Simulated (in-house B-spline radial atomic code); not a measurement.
**Pa4+: [Xe] 4f14 5d10 5f2 6s2 (6p1/2)1 (6p3/2)4 (with a hole in an inner shell)**

All numbers are computed (Dirac-Hartree-Fock, average of the jj configuration; Fermi nucleus of rms radius 5.69952 fm) with a radial B-spline atomic code at the basis-set limit, not measured.

Z_r = [3n² - l(l+1)]/(2<r>); Z_e = n√(-2ε); the last column is Slater's effective charge. Values are occupation-weighted means over j. An effective charge above Z reflects the relativistic contraction of the inner shells.

```json
{"shell": "1s", "electrons": "2", "ε (eV)": "-113450", "<r> (bohr)": "0.01388", "Z_r": "108.08", "Z_e": "91.31", "Slater": "90.70"}
{"shell": "2s", "electrons": "2", "ε (eV)": "-21316", "<r> (bohr)": "0.05748", "Z_r": "104.39", "Z_e": "79.16", "Slater": "86.85"}
{"shell": "2p", "electrons": "6", "ε (eV)": "-18101", "<r> (bohr)": "0.05337", "Z_r": "93.68", "Z_e": "72.95", "Slater": "86.85"}
{"shell": "3s", "electrons": "2", "ε (eV)": "-5470.3", "<r> (bohr)": "0.1495", "Z_r": "90.33", "Z_e": "60.15", "Slater": "79.75"}
{"shell": "3p", "electrons": "6", "ε (eV)": "-4548.2", "<r> (bohr)": "0.1527", "Z_r": "81.88", "Z_e": "54.85", "Slater": "79.75"}
{"shell": "3d", "electrons": "10", "ε (eV)": "-3595.1", "<r> (bohr)": "0.1404", "Z_r": "74.81", "Z_e": "48.77", "Slater": "69.85"}
{"shell": "4s", "electrons": "2", "ε (eV)": "-1455.3", "<r> (bohr)": "0.3255", "Z_r": "73.73", "Z_e": "41.37", "Slater": "63.25"}
{"shell": "4p", "electrons": "6", "ε (eV)": "-1144.8", "<r> (bohr)": "0.3475", "Z_r": "66.19", "Z_e": "36.69", "Slater": "63.25"}
{"shell": "4d", "electrons": "10", "ε (eV)": "-785.26", "<r> (bohr)": "0.3632", "Z_r": "57.82", "Z_e": "30.39", "Slater": "51.85"}
{"shell": "4f", "electrons": "14", "ε (eV)": "-418.75", "<r> (bohr)": "0.362", "Z_r": "49.73", "Z_e": "22.19", "Slater": "40.45"}
{"shell": "5s", "electrons": "2", "ε (eV)": "-362.26", "<r> (bohr)": "0.6869", "Z_r": "54.59", "Z_e": "25.80", "Slater": "33.35"}
{"shell": "5p", "electrons": "6", "ε (eV)": "-262.98", "<r> (bohr)": "0.7662", "Z_r": "47.64", "Z_e": "21.98", "Slater": "33.35"}
{"shell": "5d", "electrons": "10", "ε (eV)": "-142.49", "<r> (bohr)": "0.9072", "Z_r": "38.03", "Z_e": "16.18", "Slater": "19.85"}
{"shell": "6s", "electrons": "2", "ε (eV)": "-89.142", "<r> (bohr)": "1.511", "Z_r": "35.74", "Z_e": "15.36", "Slater": "11.90"}
{"shell": "6p", "electrons": "5", "ε (eV)": "-61.036", "<r> (bohr)": "1.801", "Z_r": "29.42", "Z_e": "12.71", "Slater": "11.90"}
{"shell": "5f", "electrons": "2", "ε (eV)": "-42.707", "<r> (bohr)": "1.395", "Z_r": "22.59", "Z_e": "8.86", "Slater": "12.65"}
```

The least bound orbital is 5f7/2 at -42.57 eV, while the most diffuse is 6p3/2 (<r> = 1.839 bohr against 1.406 bohr): energy order and size order differ.

For the 1s electron the small component carries 12.4 % of the norm, the zero-frequency Breit interaction raises the level by 491.7 eV, self-energy by 334.9 eV, and vacuum polarisation lowers it by 82.2 eV.

Time and hardware: the calculation behind this needed 1.8 s on one thread (processor not recorded).
